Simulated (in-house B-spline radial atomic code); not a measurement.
RPA and G0W0 for At5+, [Xe] 4f14 5d10 6s2, as one setting changes: the highest l of the empty states. Start: Hartree-Fock. A dash marks a level of low quasi-particle weight. Computed with a B-spline radial code for spherical atoms: all electrons, scalar-relativistic (spin-free one-electron X2C), finite nucleus, each spin shell either full or empty, empty states to the listed l with an (l + 1/2)⁻⁴ tail; G0W0 by contour deformation at full frequency.

Without the two-electron picture change, the correlation of inner shells comes somewhat too large for so heavy an element.

```json
{"highest l of the empty states": "5", "RPA summed (Eh)": "-5.9126", "RPA extrapolated (Eh)": "-6.9729", "G0W0 level (eV)": "6s -74.55"}
{"highest l of the empty states": "6", "RPA summed (Eh)": "?", "RPA extrapolated (Eh)": "?", "G0W0 level (eV)": "?"}
{"highest l of the empty states": "7", "RPA summed (Eh)": "-6.522", "RPA extrapolated (Eh)": "-6.9632", "G0W0 level (eV)": "6s -74.52"}
{"highest l of the empty states": "8", "RPA summed (Eh)": "?", "RPA extrapolated (Eh)": "?", "G0W0 level (eV)": "?"}
{"highest l of the empty states": "9", "RPA summed (Eh)": "-6.7194", "RPA extrapolated (Eh)": "-6.9183", "G0W0 level (eV)": "6s -74.51"}
{"highest l of the empty states": "10", "RPA summed (Eh)": "-6.7651", "RPA extrapolated (Eh)": "-6.9039", "G0W0 level (eV)": "6s -74.51"}
{"highest l of the empty states": "11", "RPA summed (Eh)": "-6.7946", "RPA extrapolated (Eh)": "-6.8937", "G0W0 level (eV)": "6s -74.51"}
```

(1) What belongs in the row for 8?

(2) What belongs in the row for 6?

Results:

(1) RPA summed (Eh): -6.6457; RPA extrapolated (Eh): -6.9392; G0W0 level (eV): 6s -74.51.

(2) RPA summed (Eh): -6.3062; RPA extrapolated (Eh): -6.9821; G0W0 level (eV): 6s -74.53.

Timing: 7 timed runs behind this took 2.7 to 5.1 s of wall time each (median 3.9 s), on one thread (processor not recorded).
